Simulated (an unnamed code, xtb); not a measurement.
Ranking isomers of C4H6Mg

4 gas-phase structures of C4H6Mg, found in a search over its isomers (lower ones may exist). Each was relaxed with GFN2-xTB:

A. `[MgH][C]1=CCC1`, a singlet
B. a singlet given by its coordinates
C. `CCC#[C][MgH]`, a singlet
D. a singlet given by its coordinates

B (Å):

```xyz
11

C    -1.5433    0.2846   -2.4174
C    -0.8538    0.5076   -1.2511
C     0.4878    0.9376   -1.2506
C    -0.9486    0.4728   -3.6806
Mg    0.9686   -0.4633   -2.9506
H    -2.5057   -0.2166   -2.3687
H    -1.2906    0.1759   -0.3135
H     0.7342    1.7689   -1.9126
H     0.9641    1.0296   -0.2790
H    -1.5562    0.2155   -4.5432
H    -0.3949    1.4016   -3.8255
```

Close contacts (Å): C1–C2 1.37, C1–C4 1.41, C2–C3 1.41, C3–Mg5 2.25, C4–Mg5 2.25, C1–H6 1.09, C2–H7 1.09, C3–H8 1.09, C3–H9 1.09, C4–H10 1.09, C4–H11 1.09, Mg5–H8 2.47, Mg5–H11 2.47.

D (Å):

```yaml
atoms:
  - { symbol: C, position_ang: [-0.3910, 2.2896, -2.4019] }
  - { symbol: C, position_ang: [0.2157, 1.1154, -2.2630] }
  - { symbol: C, position_ang: [-0.4963, -0.1501, -2.1600] }
  - { symbol: C, position_ang: [0.2329, -1.2594, -2.0196] }
  - { symbol: Mg, position_ang: [-2.5176, 0.2831, -2.3139] }
  - { symbol: H, position_ang: [-1.4844, 2.3586, -2.4446] }
  - { symbol: H, position_ang: [0.1484, 3.2204, -2.4767] }
  - { symbol: H, position_ang: [1.3064, 1.0884, -2.2229] }
  - { symbol: H, position_ang: [1.3237, -1.2378, -1.9791] }
  - { symbol: H, position_ang: [-0.2134, -2.2417, -1.9361] }
  - { symbol: H, position_ang: [-4.1583, 0.4557, -2.4997] }
```

Close contacts (Å): C1–C2 1.33, C2–C3 1.46, C3–C4 1.33, C3–Mg5 2.07, C1–H6 1.10, C1–H7 1.08, C2–H8 1.09, C4–H9 1.09, C4–H10 1.08, Mg5–H6 2.32, Mg5–H11 1.66.

Question: Make a reasoned guess at their ranking by r2SCAN-D4/def2-SVP single-point energy.

Answer: Calculated order at r2SCAN-D4/def2-SVP: B (0.0), C (8.6), D (14.2), A (23.2) kcal/mol.

Energies above the lowest of each column, in kcal/mol; the last columns are at B3LYP-D3(BJ)/def2-SVP geometries and were run for some of them only (a dash: not run or not comparable):

| structure | GFN2-xTB | HF/STO-3G | r2SCAN-D4/def2-SVP | B3LYP-D3(BJ)/def2-SVP | CCSD(T)/def2-SVP + ΔMP2/def2-TZVPP |
| --- | --- | --- | --- | --- | --- |
| B | 0.0 | 45.7 | 0.0 | 0.0 | 0.0 |
| C | 6.3 | 0.0 | 8.6 | 5.2 | 2.4 |
| D | 10.5 | 27.6 | 14.2 | 8.4 | – |
| A | 9.0 | 17.1 | 23.2 | – | – |

CCSD(T)/def2-SVP + ΔMP2/def2-TZVPP puts B lowest of those it was run on; HF/STO-3G picks C. Some further structures that were screened fall inside this span and aren't listed. Frequencies (B3LYP-D3(BJ)/def2-SVP) were run for B, C alone. The ΔMP2 step shifts differences by up to 3.4 kcal/mol, which makes them less sure. ΔMP2 is the change of the MP2 energy from the smaller to the larger basis.

Over these structures GFN2-xTB departs from r2SCAN-D4/def2-SVP by 4.6 kcal/mol on average once a common shift is removed. The r2SCAN-D4/def2-SVP energy: about 1.7 s on a shared host (unnamed code, xtb 6.7.1).

Hardware used for the timed runs behind this: 2 threads of Intel Xeon at 2.7 GHz. The machines were shared with other jobs. The unnamed code was a development build.
